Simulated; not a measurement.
A nudged elastic band was laid between two geometries of CH4S2Si (8 atoms, charge 0, multiplicity 1).

Computed with an electronic-structure code, RKS B3LYP-D4/def2-SVP.

```yaml
movable_images: 7
climbing_image: yes
spring: 5.0 eV/Å²
optimiser: quadratic models (default)
start_path: IDPP
force_threshold: 0.05 eV/Å
iteration_limit: 60
end_points: relaxed
```

Initial state:

```xyz
8
Properties=species:S:1:pos:R:3
C -0.549 0.917 -0.363
Si 0.092 -0.661 0.393
S 2.142 -0.775 0.948
S 1.335 -1.930 -0.776
H -1.459 0.720 -0.955
H -0.807 1.646 0.423
H 0.217 1.355 -1.020
H -0.879 -1.329 1.294
```

Final state:

```xyz
8
Properties=species:S:1:pos:R:3
C -0.561 0.876 -0.441
Si 0.077 -0.714 0.292
S 1.694 -0.634 1.671
S 1.947 -1.477 -0.375
H -1.273 1.361 0.247
H 0.278 1.562 -0.630
H -1.086 0.681 -1.391
H -0.985 -1.712 0.572
```

Problem. What changes between the two ends?

Solution. No bond is made or broken. The dihedral H7–C1–Si2–S3 goes from 37 to 158°. The two ends are copies of one structure, up to a mirror image or an exchange of like atoms.

Problem. What energy profile does the band end with?

Solution. The forces met the threshold. The highest image is number 4 of 0 to 8, 0.057 eV above the ends, which have the same energy within 2 meV. A vibrational analysis at the climbing image gives one clearly imaginary mode, 149i cm⁻¹: a first-order saddle point.

```tsv
image	path coordinate (Å)	energy (eV)	dihedral H7–C1–Si2–S3 (°)
0	0.00	0.000	37
1	0.39	0.008	52
2	0.79	0.029	67
3	1.18	0.049	81
4	1.58	0.057	96
5	1.97	0.048	112
6	2.37	0.028	127
7	2.77	0.008	142
8	3.16	0.000	158
```

Problem. What is the geometry of the highest image?

Solution. 
```xyz
8
Properties=species:S:1:pos:R:3:forces:R:3
C -0.564 0.890 -0.426 -0.03 0.01 -0.01
Si 0.072 -0.700 0.331 -0.01 -0.01 0.00
S 1.859 -0.659 1.484 0.01 0.00 0.01
S 1.784 -1.639 -0.513 0.01 -0.01 -0.01
H -1.665 0.926 -0.400 0.01 0.01 -0.01
H -0.166 1.757 0.124 0.00 0.00 0.01
H -0.229 0.973 -1.471 0.00 -0.01 0.00
H -0.998 -1.605 0.815 0.00 0.00 0.00
```

Problem. What are the harmonic wavenumbers there?

Solution. 149i, 168, 214, 382, 448, 562, 593, 725, 751, 787, 896, 1265, 1423, 1430, 2251, 3039, 3137, 3139 cm⁻¹.

The band took 3 iterations and roughly 50 core-seconds.

The run took 50 s on 1 thread of AMD EPYC 9R45 96-Core Processor (Zen 5), with other jobs on the host, peak memory 0.2 GiB.
